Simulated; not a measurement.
A run for the program: U-CCSD(T)/cc-pVTZ on GaH5O2 (SMILES O.[OH][GaH2]), a point of a bond scan (R = 1.441 Å). The run froze 16 orbitals, filled d shells among them.

Input:
```yaml
crystal:
  periodic: [false, false, false]
  atoms:
    - {symbol: Ga, position_ang: [0.46839336, -0.26021024, -0.16401575]}
    - {symbol: H, position_ang: [0.85843321, -1.55716171, 0.62068710]}
    - {symbol: H, position_ang: [1.42237083, 0.76880430, -0.85816890]}
    - {symbol: O, position_ang: [-1.26454899, -0.20658085, -0.81973923]}
    - {symbol: H, position_ang: [-1.96503399, -1.46526536, -0.76777238]}
    - {symbol: O, position_ang: [-0.44062118, 1.07213284, 1.32455081]}
    - {symbol: H, position_ang: [-1.26636620, 0.98198028, 0.80445712]}
    - {symbol: H, position_ang: [-0.16173175, 1.99418262, 1.26411498]}
basis:
  gaussian:
    orbitals: cc-pVTZ
correlation: {method: ccsd_t, electrons: outside_noble_gas}
scf: {omitted_lower_state_checks: [cluster_reference]}
magnetization: {spin_polarized: true, initial_magnetization: 0}
```

Question: Give the final energy of this run.

Answer: -2076.5711 hartree (reference determinant -2075.9116, T1 diagnostic 0.053). Its determinant has ⟨S²⟩ = 0.32, a mixture of spin states.

Question: How many basis functions does it have, and what does it roughly cost on one machine?

Answer: 173 functions; about 5 core-minutes (a rough figure).
